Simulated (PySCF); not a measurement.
**What settings do to a single point of Ac(NH2)3**

The sound run of Ac(NH2)3 (singlet) uses PySCF 2.14.0, RKS r2SCAN, Ac Stuttgart RSC 1997 with ECP60, N def2-SVP, H def2-SVP; non-relativistic Hamiltonian with scalar-relativistic core potentials where named; density fitting; no spin-orbit coupling, grid (50, 194), threshold 1e-8 Eh and 55 cycles, at the relaxed geometry:

```xyz
10

Ac    0.0000    0.0000    0.0000
N     2.3822    0.0000    0.0000
H     3.0124   -0.8077   -0.0002
H     3.0125    0.8076    0.0002
N    -1.1911    2.0630    0.0000
H    -0.8067    3.0127   -0.0002
H    -2.2057    2.2050    0.0002
N    -1.1911   -2.0630    0.0000
H    -2.2057   -2.2050   -0.0002
H    -0.8068   -3.0127    0.0002
```

There Ac1 has a Mulliken charge of 0.83 e and the dipole about the centre of mass is 0.00 D. Each run below changes one thing and starts from free metal ions and neutral atoms unless it says otherwise; with 55 cycles, smearing, a level shift and second-order steps follow where DIIS fails, and their cycles count. Energy shifts count from the sound run. On f atoms grids over 110 angular points are at least (60, 302).

| change | outcome | cycles | energy shift (eV) | largest force component (eV/Å) | charge on Ac1 (e) | dipole about the centre of mass (D) |
| --- | --- | --- | --- | --- | --- | --- |
| threshold 1e-05 | converged | 6 | 0.0000 | 0.01 | 0.83 | 0.00 |

Q: One further run converged with energy shift (eV) 1.06, largest force component (eV/Å) 3.26, charge on Ac1 (e) 0.71, dipole about the centre of mass (D) 0.00. Which change was it?
A. all coordinates × 0.94
B. charge changed by +5, spin kept, limit 96 cycles
C. grid (10, 14)

A: A.

Q: And the other changes listed?

A: 
```csv
change,outcome,cycles,energy shift (eV),largest force component (eV/Å),charge on Ac1 (e),dipole about the centre of mass (D)
"grid (10, 14)",not converged,170,–,–,–,–
"charge changed by +5, spin kept, limit 96 cycles",refused,–,–,–,–,–
```

Forces carry noise of the integration grid, about 0.01 to 0.03 eV/Å.

No frequency check is given that shows the relaxed geometry to be a minimum.

Timing: 5 of the runs behind this (PySCF; inputs of 10 atoms; 1 unconverged or failed) lasted 8.7 s to 2.9 min of wall time each (median 50 s), on 4 threads of Arm Neoverse V1. The hosts were shared with other jobs, which can slow a run.
